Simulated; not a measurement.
Family: H-ended Si [110] rods of face-fused adamantane cages. All species are isolated molecules in the gas phase. Each species was relaxed from one start; no search for lower structures was made at this level.

All values below come from PBE-D3(BJ)/def2-SVP.

```csv
species,HOMO (eV),vertical ionisation energy (Delta-SCF) (eV),dipole moment (D),LUMO (eV)
Si10H16 rod of 1 cage,-6.78,8.60,0.00,-1.83
Si14H20 rod of 2 cages,[?],7.99,0.00,-1.91
Si18H24 rod of 3 cages,[?],[?],[?],-2.07
Si22H28 rod of 4 cages,-5.97,7.39,0.00,-2.22
Si30H36 rod of 6 cages,-5.74,7.00,0.00,[?]
```

### Question
What belongs in the gaps?

### Answer

- Si14H20 rod of 2 cages, HOMO (eV): -6.34
- Si18H24 rod of 3 cages, HOMO (eV): -6.16
- Si18H24 rod of 3 cages, vertical ionisation energy (Delta-SCF) (eV): 7.68
- Si18H24 rod of 3 cages, dipole moment (D): 0.05
- Si30H36 rod of 6 cages, LUMO (eV): -2.47
